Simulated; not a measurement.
Reaction (redistribution): `F[SiH2]C1[SiH2][SiH2]1` + `BB(F)OC` → `COB(F)[SiH2]F` + `BC1[SiH2][SiH2]1`

Isolated molecules relaxed with PBE0-D4/def2-TZVP; ΔE leaves out vibrations. CCSD(T)/CBS is the MP2 limit (def2-TZVPP, def2-QZVPP) plus CCSD(T) − MP2 in def2-TZVPP, frozen cores. DFT in def2-TZVPP. B3LYP here is the variant with VWN-RPA as its local correlation; programs differ in this. Each species was taken in one conformer, which may not be the lowest. Close contacts that the SMILES don't draw, and that count in the energies: H···Si 1.63 Å in `F[SiH2]C1[SiH2][SiH2]1`.

```
             level  ΔE (kJ/mol)  difference from CCSD(T)/CBS
            PBE-D4        -72.7                        -10.3
         r2SCAN-D4        -75.0                        -12.6
           PBE0-D4        -70.6                         -8.2
          B3LYP-D4        -63.8                         -1.4
           ωB97X-V        -70.7                         -8.3
           ωB97M-V        -55.8                          6.6
            B2PLYP        -66.2                         -3.8
               PBE        -75.1                        -12.7
            r2SCAN        -75.6                        -13.2
              PBE0        -72.7                        -10.3
             B3LYP        -67.9                         -5.5
     HF/def2-TZVPP        -58.6                          3.8
    MP2/def2-TZVPP        -64.9                         -2.5
SCS-MP2/def2-TZVPP        -62.0                          0.4
   CCSD/def2-TZVPP        -58.5                          3.9
CCSD(T)/def2-TZVPP        -60.7                          1.7
     HF/def2-QZVPP        -58.0                          4.4
    MP2/def2-QZVPP        -65.7                         -3.3
SCS-MP2/def2-QZVPP        -63.2                         -0.8
      HF/CBS(def2)        -57.9                          4.5
     MP2/CBS(def2)        -66.6                         -4.2
    CCSD/CBS(def2)        -60.2                          2.2
       CCSD(T)/CBS        -62.4                            0
```

Largest T1 diagnostic among the species: 0.014.

The D4 term adds +4.1 kJ/mol with B3LYP and +2.1 kJ/mol with PBE0; it sums over pairs of atoms, weighted by their polarisabilities, and B3LYP, whose exchange is more repulsive, gets the larger term.

CCSD(T)/CBS has its own doubt, a few kJ/mol and more with outer-core shells, so smaller differences from it don't rank the levels.

Wall times of runs on species here (10 to 12 atoms): PBE-D4/def2-TZVPP single point (4 runs), 2.8 to 3.9 s each; B3LYP-D4/def2-TZVPP single point (4 runs), 5.5 to 7.5 s each; wB97X-V/def2-TZVPP single point (4 runs), 8 to 13 s each; wB97M-V/def2-TZVPP single point (4 runs), 12 to 18 s each; PBE0-D4/def2-TZVP relaxation (4 runs), 33 to 74 s each; CCSD(T)/def2-TZVPP single point (4 runs), 2.5 to 7.1 min each. They ran on 2 to 4 threads of various AMD EPYC and Arm Neoverse processors. The hosts were shared, and the program was a development build.
